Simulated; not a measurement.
Calculated with an electronic-structure code (gas phase, PBE0-D4/def2-TZVP geometries, no zero-point term in ΔE). CBS: MP2 limit from def2 TZ/QZ plus the TZ coupled-cluster correction, frozen cores. Functionals use def2-TZVPP. For Br outer-core shells are correlated without core-valence functions, which leaves a few kJ/mol of doubt a bond. Scalar relativity is left out up to krypton. One conformer a species, not always the lowest.

Reaction (cleavage of the Zn–Si bond): `[BH2][Zn][SiH2][ZnH]` + HBr → `[ZnH][Br]` + `[BH2][Zn][SiH3]`

| level | ΔE (eV) |
| --- | --- |
| PBE | -1.12 |
| CCSD(T)/def2-SVP | -1.30 |

Problem. What does CCSD(T)/CBS give? (Best estimate.)

Solution. The calculation gave: -1.32 eV. The listed levels differ from it by 0.20, 0.02 eV.

Largest T1 diagnostic among the species: 0.015.

From BLYP to BHLYP (50 % exact exchange), in def2-TZVPP and without D4, ΔE moves by −0.23 eV. In def2-TZVPP, CCSD(T) changes the Hartree–Fock value by +0.41 eV (the triples alone add +0.06 eV) and MP2 by +0.38 eV.

Wall-clock times of runs on species here: PBE0-D4/def2-TZVP vibrational analysis (3 runs), 3.5 s to 1.9 min each. They ran on 2 threads of AMD EPYC 7R13 or Arm Neoverse V1, plus one NVIDIA H100 GPU for one of the runs. Shared hosts and GPUs; development build.
